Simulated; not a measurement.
Problem. Method: scalar-relativistic Kohn-Sham, PBEsol, spin-polarised, spherical densities, finite nucleus; open shells are filled with parallel spins first (spin-orbit coupling, left out, can overturn this in heavy ions); Fermi nuclear charge, rms radius of each element as measured or else 0.836 A^(1/3) + 0.57 fm; computed with a radial shooting solver on a logarithmic mesh with Libxc functionals. Each species is in its NIST ground configuration. Rank Os, Ru, Fe, Hs by radius at which the density is 0.001 e/bohr^3 (bohr), largest first.

Solution. Hs 4.61, Os 4.60, Fe 4.46, Ru 4.46.

Cost: 8 timed runs behind this needed 0.2 to 0.49 s of wall time each (median 0.33 s), on one thread (processor not recorded).
